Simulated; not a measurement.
Results of a calculation; reference values are marked as such.
The lawrencium ion Lr88+, 15 electrons, occupied as [Ne] 3s2 3p3. Level of theory: scalar-relativistic Kohn-Sham, exchange-only LDA, spin-polarised, spherical densities, point nucleus; open shells are filled with parallel spins first (spin-orbit coupling, left out, can overturn this in heavy ions) (a radial shooting solver on a logarithmic mesh with Libxc functionals).

Radial electron density D(r) = 4 pi r^2 rho(r):

```
   r/bohr * D(r) (the largest magnitude, 184, reaches the edge; | marks zero)
0.0009274 |          *
 0.001029 |            *
 0.001142 |             *
 0.001277 |               *
 0.001417 |                 *
 0.001572 |                   *
 0.001759 |                     *
 0.001952 |                        *
 0.002165 |                          *
 0.002422 |                             *
 0.002688 |                               *
 0.002982 |                                 *
 0.003309 |                                    *
 0.003701 |                                      *
 0.004107 |                                        *
 0.004557 |                                          *
 0.005097 |                                            *
 0.005656 |                                            *
 0.006275 |                                             *
 0.007019 |                                             *
 0.007788 |                                            *
 0.008642 |                                           *
 0.009589 |                                          *
  0.01073 |                                        *
   0.0119 |                                      *
  0.01321 |                                     *
  0.01477 |                                    *
  0.01639 |                                     *
  0.01819 |                                      *
  0.02034 |                                        *
  0.02257 |                                            *
  0.02504 |                                               *
  0.02779 |                                                   *
  0.03108 |                                                     *
  0.03449 |                                                      *
  0.03827 |                                                     *
   0.0428 |                                                 *
   0.0475 |                                           *
   0.0527 |                                    *
  0.05895 |                             *
  0.06541 |                       *
  0.07258 |                   *
  0.08053 |                 *
  0.09007 |                 *
  0.09995 |                 *
   0.1109 |                *
    0.124 |               *
   0.1376 |            *
   0.1527 |        *
   0.1708 |     *
   0.1895 |  *
   0.2103 | *
   0.2334 |*
    0.261 *
   0.2896 *
   0.3214 *
   0.3595 *
   0.3989 *
```

D(r) has 3 maxima, at r = 0.00653, 0.0342, 0.0976 bohr, and minima at 0.0151, 0.0915 bohr, inside which lie 1.87, 10.85 electrons.

The calculation behind this took 0.12 s of wall time on one thread (processor not recorded).
